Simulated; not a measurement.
The numbers below are computed, except where a source is named.
Task: Bh III, 105 electrons, occupied as [Rn] 5f14 6d4 7s1. Level of theory: scalar-relativistic Kohn-Sham, PBE, spin-polarised, spherical densities, finite nucleus; open shells are filled with parallel spins first (spin-orbit coupling, left out, can overturn this in heavy ions); Fermi nuclear charge, rms radius 5.97 fm (estimated from 0.836 A^(1/3) + 0.57 fm) (a radial shooting solver on a logarithmic mesh with Libxc functionals). Some entries of the table are withheld. Estimate them.

orbital,occ.,eigenvalue (eV),<1/r> (bohr^-1),r(max) (bohr)
1s up,1,-169882.7,166.8,0.005940
1s down,1,-169882.6,166.8,0.005940
2s up,1,-33835.40,39.42,0.03748
2s down,1,-33835.29,39.42,0.03748
2p up,3,-26229.39,29.47,0.03389
2p down,3,-26229.29,29.47,0.03389
3s up,1,-8958.471,14.21,0.1077
3s down,1,-8958.433,14.21,0.1077
3p up,3,-6913.763,11.50,0.1147
3p down,3,-6913.724,11.50,0.1147
3d up,5,-5546.946,10.43,0.09467
3d down,5,-5546.871,10.43,0.09467
4s up,1,-2499.015,6.228,0.2386
4s down,1,-2498.923,6.228,0.2386
4p up,3,-1835.874,5.191,0.2632
4p down,3,-1835.789,5.191,0.2632
4d up,5,-1315.063,4.662,0.2657
4d down,5,-1314.962,4.662,0.2657
4f up,7,-813.0312,4.313,0.2251
4f down,7,-812.9358,4.313,0.2251
5s up,1,-626.4857,2.926,0.4790
5s down,1,-626.2677,2.926,0.4790
5p up,3,-409.1801,2.433,0.5430
5p down,3,-408.9920,2.433,0.5431
5d up,5,-224.2804,2.063,0.6002
5d down,5,-224.0892,2.063,0.6002
6s up,1,-116.5031,1.278,0.9760
6s down,1,-115.4494,1.288,0.9734
6p up,3,-63.0610,0.9778,1.191
6p down,3,-60.9385,0.9921,1.182
5f up,7,-55.0076,1.572,(1)
5f down,7,-54.4841,1.581,(2)
7s up,1,-23.8885,0.4977,2.289
6d up,4,-22.7812,0.6462,1.627
7s down,0,-20.6618,0.4898,2.307
6d down,0,-19.5558,0.6525,1.599

Result: 
(1) 5f up r(max) (bohr): 0.6861
(2) 5f down r(max) (bohr): 0.6854

The run behind this took 0.38 s of wall time on one thread (processor not recorded).
